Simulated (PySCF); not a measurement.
Compound: Cu(NCMe)Cl, C₂H₃ClCuN (singlet state).
Structure used (PBE0-D3(BJ)/def2-SVP), in Å, numbered top down from 1:
```
atom  x, y, z in Å
Cu1    0.023   -0.004   -2.720
N2     0.027   -0.011   -0.873
C3     0.022   -0.014    0.282
C4     0.016   -0.017    1.729
H5     0.269    0.985    2.107
H6     0.753   -0.739    2.107
H7    -0.981   -0.297    2.099
Cl8    0.010    0.012   -4.815
```

The computed photoelectron lines, unassigned: C 1s: 293.05 (area 1), 293.48 (area 1) eV; N 1s: 406.66 eV; Cl 1s: 2826.15 eV; Cl 2p3/2: 203.51 eV; Cu 2p3/2: 937.97 eV.

Method used: delta-SCF UKS SCAN, pcX-2 on the ionised atom (unc-x2c-TZVPall on a metal), pcseg-1 elsewhere, spin-free X2C in PySCF. Isolated species at its PBE0-D3(BJ)/def2-SVP geometry, gas phase. Metal 2p energies of this one-determinant scheme are less reliable than its 1s energies.

Question: Assign the C 1s lines to atoms.

Answer: 293.05 eV: C3 (carbon bonded to C and N); 293.48 eV: C4 (carbon bonded to C and 3 H). Lowest listed C 1s: C3, bonded to N and C. Highest, 0.43 eV above it: C4, bonded to C and 3 H.

Bonded neighbours of each site: Cu1: Cl and N; N2: C and Cu; C3: N and C; C4: C and 3 H; Cl8: Cu.

Question: Which photon wavelength matches the C 1s of C3 threshold?

Answer: λ = hc/E = 12398.42 eV Å / 293.05 eV = 42.308 Å.

The unrestricted hole states depart most from a pure doublet (⟨S²⟩ = 0.75; over 0.85 named) for N 1s of N2 (atom 2) (0.90) and C 1s of C3 (0.98), which makes these values less certain. Spin–orbit coupling isn't in the SCF: each 2p doublet comes from a relaxed spin-free hole plus a matrix of the shell (mean-field spin–orbit coupling and the ground-state 2p splitting), with 2p3/2 averaged over its two sublevels. 2p1/2 minus 2p3/2 (ligand field included): Cu 20.66 eV, Cl 1.65 eV. Satellites of the metal's 2p lines aren't described.

Time: 54 s of wall time; peak memory 0.49 GiB. Hardware: an Arm Neoverse V1 with one thread, no GPU, shared host with 32 logical CPUs at a one-minute load of 21.
